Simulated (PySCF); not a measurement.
Members of one series of related molecules.

All values: PBE0/def2-SVPD (PySCF) at PBE0-D3(BJ)/def2-SVP geometries, gas phase, one conformer each. Core orbitals are frozen in the response; Δα² is half the sum of the squared differences of the principal polarisabilities. The calculation is non-relativistic, for gallium too.

Problem. Rank by dipole moment, highest first.
A. `[F:1][CH2:2][Ga@@H-:3]1[O:4][CH:5]=[CH:6][CH:7]=[O+:8]1` with F1–C2–Ga3–O4 48°
B. `[CH:1]1=[CH:2][O:3][Ga@@H-:4]([CH:5]2[CH2:6][CH2:7]2)[O+:8]=[CH:9]1` with O3–Ga4–C5–C6 47°
C. `[CH3:1][O:2][CH2:3][Ga@@H-:4]1[O:5][CH:6]=[CH:7][CH:8]=[O+:9]1` with C1–O2–C3–Ga4 179°, O2–C3–Ga4–O5 48°, C3–Ga4–O5–C6 -93°, Ga4–O5–C6–C7 -8°, C6–C7–C8–O9 2°, C3–Ga4–O9–C8 93°
D. `[CH3:1][N:2]([CH3:3])[Ga@H-:4]1[O:5][CH:6]=[CH:7][CH:8]=[O+:9]1` with C1–N2–Ga4–O5 -47°, N2–Ga4–O5–C6 97°, Ga4–O5–C6–C7 6°, C6–C7–C8–O9 -2°, N2–Ga4–O9–C8 -97°
E. `[Cl:1][CH2:2][Ga@@H-:3]1[O:4][CH:5]=[CH:6][CH:7]=[O+:8]1` with Cl1–C2–Ga3–O4 -73°
F. `[H]/[N:1]=[CH:2]/[Ga@@H-:3]1[O:4][CH:5]=[CH:6][CH:7]=[O+:8]1` with N1–C2–Ga3–O4 49°, C2–Ga3–O4–C5 -95°, Ga3–O4–C5–C6 -7°, C5–C6–C7–O8 1°, C2–Ga3–O8–C7 95°

Solution. E (4.41 D), D (2.78 D), B (2.50 D), C (2.04 D), A (1.89 D), F (1.27 D).

Problem. Rank by vertical ionisation energy (ΔSCF), highest first.
A. `[SiH3][N]([SiH3])[Ga@@H-]1[O]C=CC=[O+]1`
B. `CO[CH2][Ga@@H-]1[O]C=CC=[O+]1`
C. `[H]/N=[CH]/[Ga@@H-]1[O]C=CC=[O+]1`
D. `C1[O][Ga@@H-]([O+]=CC=1)[N](C)C`

Solution. A (8.87 eV), B (8.69 eV), C (8.51 eV), D (7.56 eV).

Problem. Rank by polarisability anisotropy Δα, highest first.
A. `[SiH3:1][N:2]([SiH3:3])[Ga@@H-:4]1[O:5][CH:6]=[CH:7][CH:8]=[O+:9]1` with Si1–N2–Ga4–O5 -141°
B. `[CH:1]1=[CH:2][O:3][Ga@@H-:4]([CH:5]2[CH2:6][CH2:7]2)[O+:8]=[CH:9]1` with O3–Ga4–C5–C6 47°
C. `[CH3:1][O:2][CH2:3][Ga@@H-:4]1[O:5][CH:6]=[CH:7][CH:8]=[O+:9]1` with C1–O2–C3–Ga4 179°, O2–C3–Ga4–O5 48°, C3–Ga4–O5–C6 -93°, Ga4–O5–C6–C7 -8°, C6–C7–C8–O9 2°, C3–Ga4–O9–C8 93°
D. `[CH3:1][CH:2]([CH3:3])[O:4][Ga@H-:5]1[O:6][CH:7]=[CH:8][CH:9]=[O+:10]1` with C1–C2–O4–Ga5 -62°, C2–O4–Ga5–O6 122°, O4–Ga5–O6–C7 89°, Ga5–O6–C7–C8 9°, C7–C8–C9–O10 -2°, O4–Ga5–O10–C9 -91°
E. `[F:1][CH2:2][Ga@@H-:3]1[O:4][CH:5]=[CH:6][CH:7]=[O+:8]1` with F1–C2–Ga3–O4 48°
F. `[CH3:1][N:2]([CH3:3])[Ga@H-:4]1[O:5][CH:6]=[CH:7][CH:8]=[O+:9]1` with C1–N2–Ga4–O5 -47°, N2–Ga4–O5–C6 97°, Ga4–O5–C6–C7 6°, C6–C7–C8–O9 -2°, N2–Ga4–O9–C8 -97°

Solution. D (4.95 Å³), A (4.67 Å³), F (4.02 Å³), E (3.15 Å³), B (2.26 Å³), C (1.49 Å³).

All values together:

| SMILES | formula | μ (D) | HOMO (eV) | LUMO (eV) | α (Å³) | Δα (Å³) | electrons | α per electron (Å³) | ΔSCF removal energy (eV) |
| --- | --- | --- | --- | --- | --- | --- | --- | --- | --- |
| CC(C)[O][Ga@H-]1[O]C=CC=[O+]1 | C6H11GaO3 | 2.37 | -7.31 | -2.21 | 16.22 | 4.95 | 102 | 0.159 | – |
| F[CH2][Ga@@H-]1[O]C=CC=[O+]1 | C4H6FGaO2 | 1.89 | -7.17 | -2.18 | 12.14 | 3.15 | 86 | 0.141 | 8.95 |
| CO[CH2][Ga@@H-]1[O]C=CC=[O+]1 | C5H9GaO3 | 2.04 | -6.99 | -1.99 | 14.66 | 1.49 | 94 | 0.156 | 8.69 |
| [H]/N=[CH]/[Ga@@H-]1[O]C=CC=[O+]1 | C4H6GaNO2 | 1.27 | -6.66 | -2.05 | 12.93 | 2.31 | 84 | 0.154 | 8.51 |
| [SiH3][N]([SiH3])[Ga@@H-]1[O]C=CC=[O+]1 | C3H10GaNO2Si2 | 3.87 | -7.23 | -2.40 | 19.00 | 4.67 | 110 | 0.173 | 8.87 |
| Cl[CH2][Ga@@H-]1[O]C=CC=[O+]1 | C4H6ClGaO2 | 4.41 | -7.24 | -2.35 | 14.05 | 4.79 | 94 | 0.150 | 8.94 |
| C1=C[O][Ga@@H-]([CH]2CC2)[O+]=C1 | C6H9GaO2 | 2.50 | -7.08 | -2.11 | 14.92 | 2.26 | 92 | 0.162 | 8.75 |
| C[N](C)[Ga@H-]1[O]C=CC=[O+]1 | C5H10GaNO2 | 2.78 | -5.74 | -2.13 | 15.47 | 4.02 | 94 | 0.165 | 7.56 |

Conformers: `[CH3:1][CH:2]([CH3:3])[O:4][Ga@H-:5]1[O:6][CH:7]=[CH:8][CH:9]=[O+:10]1` with C1–C2–O4–Ga5 -62°, C2–O4–Ga5–O6 122°, O4–Ga5–O6–C7 89°, Ga5–O6–C7–C8 9°, C7–C8–C9–O10 -2°, O4–Ga5–O10–C9 -91°; `[F:1][CH2:2][Ga@@H-:3]1[O:4][CH:5]=[CH:6][CH:7]=[O+:8]1` with F1–C2–Ga3–O4 48°; `[CH3:1][O:2][CH2:3][Ga@@H-:4]1[O:5][CH:6]=[CH:7][CH:8]=[O+:9]1` with C1–O2–C3–Ga4 179°, O2–C3–Ga4–O5 48°, C3–Ga4–O5–C6 -93°, Ga4–O5–C6–C7 -8°, C6–C7–C8–O9 2°, C3–Ga4–O9–C8 93°; `[H]/[N:1]=[CH:2]/[Ga@@H-:3]1[O:4][CH:5]=[CH:6][CH:7]=[O+:8]1` with N1–C2–Ga3–O4 49°, C2–Ga3–O4–C5 -95°, Ga3–O4–C5–C6 -7°, C5–C6–C7–O8 1°, C2–Ga3–O8–C7 95°; `[SiH3:1][N:2]([SiH3:3])[Ga@@H-:4]1[O:5][CH:6]=[CH:7][CH:8]=[O+:9]1` with Si1–N2–Ga4–O5 -141°; `[Cl:1][CH2:2][Ga@@H-:3]1[O:4][CH:5]=[CH:6][CH:7]=[O+:8]1` with Cl1–C2–Ga3–O4 -73°; `[CH:1]1=[CH:2][O:3][Ga@@H-:4]([CH:5]2[CH2:6][CH2:7]2)[O+:8]=[CH:9]1` with O3–Ga4–C5–C6 47°; `[CH3:1][N:2]([CH3:3])[Ga@H-:4]1[O:5][CH:6]=[CH:7][CH:8]=[O+:9]1` with C1–N2–Ga4–O5 -47°, N2–Ga4–O5–C6 97°, Ga4–O5–C6–C7 6°, C6–C7–C8–O9 -2°, N2–Ga4–O9–C8 -97°.

A dash marks a removal energy that wasn't run or isn't settled.

Problem. By how much does the ΔSCF value exceed −ε(HOMO) over the species that have both?

Solution. By 1.65 to 1.85 eV, 1.74 eV on average, over 7 species.

Time and hardware: 8 timed runs behind this (TDDFT PBE0/def2-SVPD; inputs of 14 to 21 atoms) took 5.3 to 25 min of wall time each (median 8.8 min), on one thread of various Arm Neoverse and Intel Xeon processors. The hosts were shared with other jobs, which can slow a run.
